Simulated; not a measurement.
The uranium ion U27+, configuration [Kr] 4d10 4f14 5s2 5p3. All-electron calculation, Dirac Kohn-Sham, PBE, spin-unpolarised, spherical densities, finite nucleus; open shells fill j = l - 1/2 first; Fermi nuclear charge, rms radius 5.8571 fm. Program: a radial shooting solver on a logarithmic mesh with Libxc functionals.

Spin-orbit splittings of the eigenvalues, e(l+1/2) - e(l-1/2), with zeta = 2 splitting/(2l+1) and mean radii in bohr:

| shell | occ. | splitting (eV) | zeta (eV) | <r> j=l-1/2 | <r> j=l+1/2 |
|---|---|---|---|---|---|
| 2p | 6 | 3829 | 2552 | 0.04575 | 0.05597 |
| 3p | 6 | 884.3 | 589.5 | 0.1381 | 0.1564 |
| 3d | 10 | 179.9 | 71.94 | 0.1348 | 0.1402 |
| 4p | 6 | 234.1 | 156.1 | 0.3161 | 0.3513 |
| 4d | 10 | 43.66 | 17.46 | 0.3466 | 0.3569 |
| 4f | 14 | 11.69 | 3.339 | 0.3416 | 0.3465 |
| 5p | 3 | 69.99 | 46.66 | 0.6379 | 0.6918 |

Time and hardware: the run behind this took 0.15 s of wall time on one thread (processor not recorded).
